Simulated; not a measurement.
Species: Mg9+. Configuration: 1s1 2s1 3s1 (not the ground configuration).

Calculated with a radial shooting solver on a logarithmic mesh with Libxc functionals: scalar-relativistic Kohn-Sham, PBE, spin-polarised, spherical densities, finite nucleus; open shells are filled with parallel spins first; Fermi nuclear charge, rms radius 3.057 fm.

Energy parts (eV):
part                     energy
total                 -2559.340
kinetic                2567.821
electron-nucleus      -5236.133
Hartree                 254.952
exchange-correlation   -145.979

Orbitals (lengths in bohr, moments of r in powers of bohr; <r^-3> diverges for s and p1/2):
[
 {"orbital": "1s up", "occ.": "1", "eigenvalue (eV)": "-1795.741", "<1/r>": "12.01", "<r^-3>": "-"},
 {"orbital": "2s up", "occ.": "1", "eigenvalue (eV)": "-390.0775", "<1/r>": "2.837", "<r^-3>": "-"},
 {"orbital": "3s up", "occ.": "1", "eigenvalue (eV)": "-159.0220", "<1/r>": "1.188", "<r^-3>": "-"}
]

The highest occupied level is 3s up at -159.02 eV. Spin moment in Bohr magnetons: 3.

The calculation behind this took 0.07 s on one thread of Arm Neoverse N1. The host was shared, so the time is rough.
